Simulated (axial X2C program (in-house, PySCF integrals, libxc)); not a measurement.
Which molecule has these constants?

Calculated with an in-house all-electron X2C program for linear molecules (integrals from PySCF), spin-free (one-electron X2C) or two-component (2c: spin–orbit coupling with atomic mean-field Coulomb and Gaunt terms, which also bring small scalar terms), in Dyall basis sets with cores contracted in-house; open shells are unrestricted.

A two-component PBE0 calculation in a Dyall 3-zeta basis gave Re = 2.125 Å, ωe = 440.5 cm⁻¹, De = 1.35 eV, Ω = 0.

Task: Which molecule is it?
A. BeI⁻
B. BeAt⁻
C. BeCl⁻
D. BeBr⁻
E. BeF⁻

Result: D. The others have BeI⁻ 2.467 Å and 307.2 cm⁻¹ (Ω = 0); BeAt⁻ 2.614 Å and 268.7 cm⁻¹ (Ω = 0); BeCl⁻ 1.923 Å and 582.1 cm⁻¹ (Ω = 0); BeF⁻ 1.404 Å and 1081.4 cm⁻¹ (Ω = 0).

Each entry is the lowest single determinant of a limited PBE0 search at one distance. De goes to single-determinant-based atoms at the same level (for ions the charge split of lowest energy) and is withheld (n/a) where an atom does not fit its ground term or J level. Main or longest-lived isotopes.

Cost: 5 timed runs behind this (inputs of 2 atoms) took 3.4 to 12 s of wall time each (median 5.3 s), on one thread of Arm Neoverse V1 or Arm Neoverse V2. The hosts were shared with other jobs, which can slow a run.
